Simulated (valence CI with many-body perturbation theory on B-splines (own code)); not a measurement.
# Valence orbitals of Db92+

Level of theory: relativistic CI+MBPT: three valence electrons over a frozen Dirac-Fock core [Ne], radial functions for each j: 11 s, 11 p, 10 d, 8 f, 5 g, 2 h, with the one-electron correlation potential Σ1, the two-electron term Σ2, the three-electron term Σ3, Breit, model QED; selected CI, second order for the rest, scaled by the run's own slope (own B-spline code, finite nucleus).

No measured spectrum was set against this ion. As an estimate, large intervals hold to a few tenths of a per cent, small ones and those within an open d or f shell to about a per cent.

These are the spectroscopic orbitals of the CI (the correlating ones are not listed), shaped by the core and the other valence electrons. h is the expectation value of the core's Dirac-Fock operator, without the valence repulsion; Σ1 is computed up to l = 3 at one energy for each symmetry, that of its lowest orbital but kept below the first core excitation, so for empty shells it is not the orbital's own correlation shift; Breit and QED include the response of the core, and the two lowest orbitals of each symmetry also the frequency dependence of Breit exchange, which makes a step in that column.

| Orbital | h (hartree) | Σ1 (cm⁻¹) | Breit (cm⁻¹) | QED (cm⁻¹) | ⟨r⟩ (bohr) |
| --- | --- | --- | --- | --- | --- |
| 3s1/2 | -629.84 | -9660 | 189723 | 166976 | 0.1123 |
| 4s1/2 | -336.85 | -3238 | 71457 | 66051 | 0.2118 |
| 5s1/2 | -208.67 | -1485 | 33483 | 32111 | 0.3440 |
| 6s1/2 | -141.66 | -808 | 18537 | 17954 | 0.5082 |
| 7s1/2 | -102.36 | -489 | 11319 | 11025 | 0.7048 |
| 8s1/2 | -77.384 | -319 | 7413 | 7247 | 0.9335 |
| 3p1/2 | -619.38 | -13266 | 320587 | 38147 | 0.1037 |
| 4p1/2 | -332.61 | -4435 | 120959 | 14861 | 0.2044 |
| 5p1/2 | -206.58 | -2051 | 56113 | 7259 | 0.3373 |
| 6p1/2 | -140.48 | -1121 | 31137 | 4068 | 0.5025 |
| 7p1/2 | -101.64 | -680 | 19041 | 2502 | 0.6999 |
| 8p1/2 | -76.906 | -444 | 12484 | 1647 | 0.9295 |
| 3p3/2 | -539.67 | -8462 | 128963 | 37897 | 0.1214 |
| 4p3/2 | -300.12 | -3127 | 51594 | 15585 | 0.2282 |
| 5p3/2 | -190.35 | -1510 | 30775 | 7845 | 0.3674 |
| 6p3/2 | -131.27 | -846 | 17490 | 4485 | 0.5388 |
| 7p3/2 | -95.916 | -522 | 10874 | 2798 | 0.7426 |
| 8p3/2 | -73.115 | -345 | 7220 | 1862 | 0.9782 |
| 3d3/2 | -528.78 | -11632 | 123084 | -921 | 0.1024 |
| 4d3/2 | -295.98 | -3467 | 46713 | 303 | 0.2104 |
| 5d3/2 | -188.33 | -1576 | 22626 | 291 | 0.3505 |
| 6d3/2 | -130.13 | -861 | 12690 | 207 | 0.5230 |
| 7d3/2 | -95.21 | -524 | 7832 | 144 | 0.7277 |
| 3d5/2 | -513.12 | -8492 | 57862 | 6107 | 0.1073 |
| 4d5/2 | -289.22 | -2491 | 21048 | 3106 | 0.2165 |
| 5d5/2 | -184.85 | -1135 | 10641 | 1696 | 0.3580 |
| 6d5/2 | -128.11 | -623 | 5966 | 1011 | 0.5319 |
| 7d5/2 | -93.944 | -381 | 3685 | 646 | 0.7381 |
| 4f5/2 | -287.24 | -2622 | 4640 | -924 | 0.1866 |
| 5f5/2 | -183.86 | -1290 | 3216 | -461 | 0.3288 |
| 6f5/2 | -127.55 | -731 | 1935 | -261 | 0.5032 |
| 7f5/2 | -93.593 | -454 | 1290 | -162 | 0.7100 |
| 4f7/2 | -284.3 | -2299 | 1707 | 676 | 0.1898 |
| 5f7/2 | -182.34 | -1118 | 1162 | 360 | 0.3324 |
| 6f7/2 | -126.67 | -630 | 662 | 214 | 0.5074 |
| 7f7/2 | -93.036 | -390 | 440 | 137 | 0.7148 |
| 5g7/2 | -182.19 |  | 111 | -268 | 0.2906 |
| 6g7/2 | -126.58 |  | 110 | -157 | 0.4657 |
| 7g7/2 | -92.975 |  | 83.1 | -99 | 0.6733 |
| 5g9/2 | -181.31 |  | 33.1 | 207 | 0.2929 |
| 6g9/2 | -126.06 |  | 32.4 | 120 | 0.4683 |
| 7g9/2 | -92.651 |  | 23.2 | 76.0 | 0.6762 |
| 6h9/2 | -126.05 |  |  |  | 0.4150 |
| 6h11/2 | -125.71 |  |  |  | 0.4168 |

Among the shells of the start configuration 3s2 3p1, Σ1 is largest in size for 3p1/2, where it is 0.0098 % of h.

Lowest root of each symmetry, sizes in configuration state functions:

```tsv
J	Parity	Roots	Reference	Variational	Second order	Change by selected CI (cm⁻¹)	Change by second order (cm⁻¹)
1/2	even	19	94	11227	6548	-13273	0
3/2	even	27	147	19434	16493	-9113	0
5/2	even	24	151	21189	19075	-9934	0
7/2	even	13	111	17815	10472	-9066	-1
9/2	even	8	72	13465	6724	-8130	-2
11/2	even	2	30	7403	10985	-13005	-3
1/2	odd	19	94	11220	8337	-13338	0
3/2	odd	29	150	19706	16260	-10984	0
5/2	odd	24	149	21235	20492	-10941	0
7/2	odd	16	116	18353	24390	-11190	-1
9/2	odd	7	65	12384	14787	-6552	-1
11/2	odd	3	28	9096	17240	-10330	-2
```

The calculation behind this took 81 s (wall time) on one thread of Intel Xeon Platinum 8559C (Emerald Rapids). The host was shared with other jobs.
